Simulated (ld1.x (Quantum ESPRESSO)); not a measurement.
**Logarithmic derivatives: rhodium (Rh), ultrasoft**

ld1.x (Quantum ESPRESSO) 7.5 input, shortened:

```
&input
   title='Rh', zed=45., rel=2, dft='PBESOL', iswitch=3,
   config='[Kr] 4d8 5s0.75 5p0.25', rel_dist='average'
 /
 &inputp
   pseudotype=3, tm=.true., lloc=-1, rcloc=3.30,
   nlcc=.true., rcore=1.70
 /
6
5S  1  0   0.75   0.00  2.00  2.45  0.0
5S  1  0   0.00   4.80  2.00  2.45  0.0
5P  2  1   0.25   0.00  3.35  4.55  0.0
5P  2  1   0.00   1.55  3.35  4.55  0.0
4D  3  2   8.00   0.00  1.25  1.70  0.0
4D  3  2   0.00   1.15  1.25  1.70  0.0
 &test
   configts(1)='4d8 5s0.75 5p0.25'
 /
```

Open shells are filled in proportion to 2j + 1 (rel_dist='average').

The phase is arctan(r·u′/u) with u = r·R(r), unwrapped; energies in Ry, scanned from -2 to 5 Ry. A pole is an energy at which the radial function vanishes at the test radius. The pseudo phase is shifted by a multiple of π to meet the all-electron one at the reference energy, and phase errors are pseudo minus all-electron; the curves can meet again beyond the range given. Levels narrower than the energy grid can be missing from the lists of poles.

```
channel  radius (bohr)  reference energy (Ry)  poles, all-electron      poles, pseudo  unbroken range about the reference energy with phases within 0.05 rad  phase error 1 Ry above the reference energy (rad)
      s           4.95                  -0.34    -0.21, 1.66, 4.67  -0.21, 0.44, 1.83                                                              below 0.2                                             -2.022
   p1/2           4.95                  -0.08           0.22, 2.16   0.26, 2.19, 3.79                                                              below 0.4                                             +0.448
   p3/2           4.95                  -0.08           0.26, 2.23   0.30, 2.18, 3.87                                                              below 0.5                                             +0.349
   d3/2           4.95                  -0.49    -0.49, 1.05, 3.29  -0.49, 1.05, 3.31                                                              below 4.5                                             +0.000
   d5/2           4.95                  -0.46    -0.45, 1.06, 3.31  -0.45, 1.06, 3.33                                                              below 4.5                                             +0.000
```

A Bessel basis up to 400 Ry misses an occupied level by 0.09 Ry, so cutoffs and ghosts were not judged.

Phases in the p3/2 channel:

```
E (Ry)  all-electron  pseudo
 -2.00         1.423   1.425
 -1.76         1.412   1.414
 -1.52         1.399   1.401
 -1.28         1.381   1.385
 -1.04         1.357   1.361
 -0.80         1.318   1.324
 -0.56         1.248   1.256
 -0.32         1.052   1.065
 -0.08        -0.455  -0.455
  0.16        -1.480  -1.460
  0.40        -1.663  -1.623
  0.64        -1.801  -1.712
  0.88        -2.072  -1.806
  1.12        -3.361  -1.970
  1.36        -4.346  -2.538
  1.60        -4.549  -4.058
  1.84        -4.635  -4.496
  2.08        -4.687  -4.656
  2.32        -4.727  -4.802
  2.56        -4.763  -5.506
  2.80        -4.805  -7.543
  3.04        -4.863  -7.715
  3.28        -4.974  -7.777
  3.52        -5.357  -7.814
  3.76        -7.069  -7.843
  4.00        -7.578  -7.868
  4.24        -7.704  -7.894
  4.48        -7.762  -7.925
  4.72        -7.797  -7.971
  4.96        -7.822  -8.063
```

The run behind this took 2.9 s on one thread (processor not recorded).
